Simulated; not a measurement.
Molecule: C₂H₅F₂Ge, net charge 0, doublet state. It need not be the lowest isomer of its formula. 
Coordinates optimised at B3LYP-D3(BJ)/def2-TZVP:
SMILES: [CH2][Ge]([CH3])([F])[F]
```xyz
10

C      1.5610     0.1916    -1.1534
Ge     0.0220     0.0079    -0.0330
C     -1.7472     0.3414    -0.7444
F      0.0709    -1.6050     0.6303
F      0.2195     1.0312     1.3707
H      2.3883    -0.5021    -1.0794
H      1.6603     1.0007    -1.8656
H     -1.8089     1.3625    -1.1191
H     -1.9608    -0.3541    -1.5547
H     -2.4780     0.2064     0.0513
```
Charge 0, spin multiplicity 2.

Computed values are from the program. Correlated levels leave the core frozen unless marked. Open shells are spin-unrestricted. No spin-orbit coupling. The frozen core is the preceding noble-gas configuration, with the filled d and f shells of earlier blocks. No relativistic terms. Basis-set limits of correlation are two-point, X^-3; Hartree-Fock from the larger set.

- atomisation energy De = 884.8 kcal/mol at CCSD(T)/CBS(cc-pVTZ,cc-pVQZ)
- total energy = -2354.2553 Eh at CCSD(T)/CBS(cc-pVTZ,cc-pVQZ)
- dipole moment = 3.48 D at CCSD(T)/aug-cc-pVDZ
- T1 diagnostic = 0.012 at CCSD/cc-pVQZ
